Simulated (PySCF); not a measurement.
Species: benzylamine, C7H9N.
Structure used (GFN2-xTB), in Å, numbered top down from 1:
```xyz
17
C7H9N angstrom
N      2.6425   -0.2531    0.4922
C      1.7616    0.8101    0.0180
C      0.3162    0.3842   -0.0727
C     -0.1731   -0.2110   -1.2291
C     -1.4777   -0.6679   -1.2891
C     -2.3095   -0.5392   -0.1898
C     -1.8296    0.0462    0.9694
C     -0.5247    0.5023    1.0274
H      2.5854   -1.0521   -0.1317
H      2.3425   -0.5646    1.4109
H      2.1267    1.1222   -0.9642
H      1.8651    1.6514    0.7086
H      0.4725   -0.3114   -2.0909
H     -1.8464   -1.1242   -2.1962
H     -3.3298   -0.8906   -0.2374
H     -2.4741    0.1486    1.8305
H     -0.1547    0.9612    1.9342
```

The closed-shell SCF was solved with PySCF and density fitting under several settings on one GFN2-xTB geometry (grid level 2 and gas phase unless stated).

```
                                 settings  basis functions  SCF cycles     E (Eh)  HOMO (eV)  LUMO (eV)  dipole (D)
                            PBE0/pcSseg-1              181          14  -326.4772      -6.63      -0.25        1.23
                        wB97X-D/def2-SVPD              232          13  -326.5758      -8.57       1.43        1.24
B97-2/pcSseg-1, energy threshold 1e-08 Eh              181           9  -326.7523      -6.37      -0.28        1.20
```

Task: Estimate the rows for these settings: (1) revPBE/def2-SVPD, fitting basis def2-qzvpp-jkfit, energy threshold 1e-06 Eh; (2) BP86/ANO-RCC-VDZP, start guess sap.

Result: 
```json
{"settings": "revPBE/def2-SVPD, fitting basis def2-qzvpp-jkfit, energy threshold 1e-06 Eh", "basis functions": "232", "SCF cycles": "8", "E (Eh)": "-326.5989", "HOMO (eV)": "-5.34", "LUMO (eV)": "-1.11", "dipole (D)": "1.08"}
{"settings": "BP86/ANO-RCC-VDZP, start guess sap", "basis functions": "157", "SCF cycles": "17", "E (Eh)": "-326.9967", "HOMO (eV)": "-5.24", "LUMO (eV)": "-0.98", "dipole (D)": "0.98"}
```

Task: Over all rows, what range does the HOMO–LUMO gap span?

Result: From 4.23 eV (revPBE/def2-SVPD, fitting basis def2-qzvpp-jkfit, energy threshold 1e-06 Eh) to 10.00 eV (wB97X-D/def2-SVPD). The functional of the narrowest has no exact exchange, that of the widest range-separated exact exchange.

Task: And the dipole moment?

Result: From 0.98 D (BP86/ANO-RCC-VDZP, start guess sap) to 1.24 D (wB97X-D/def2-SVPD); the largest is 1.27 times the smallest, and the median is 1.20 D.

wB97X-D ran without the empirical dispersion term, which would shift the total energy alone. Cycle counts include a coarse-grid stage where the run had one. ANO-RCC sets were contracted for a scalar-relativistic Hamiltonian, but ran non-relativistically here.

One conformer stands for the species.

Cost: 5 timed runs behind this (inputs of 17 atoms) needed 26 s to 2.2 min of wall time each (median 31 s), on one thread (processor not recorded). Of these: PBE0/pcSseg-1 NMR shielding, 26 s; B97-2/pcSseg-1 NMR shielding, 28 s; TDDFT wB97X-D/def2-SVPD, 62 s; BP86/ANO-RCC-VDZP NMR shielding, 2.2 min. This isn't a like-for-like benchmark.
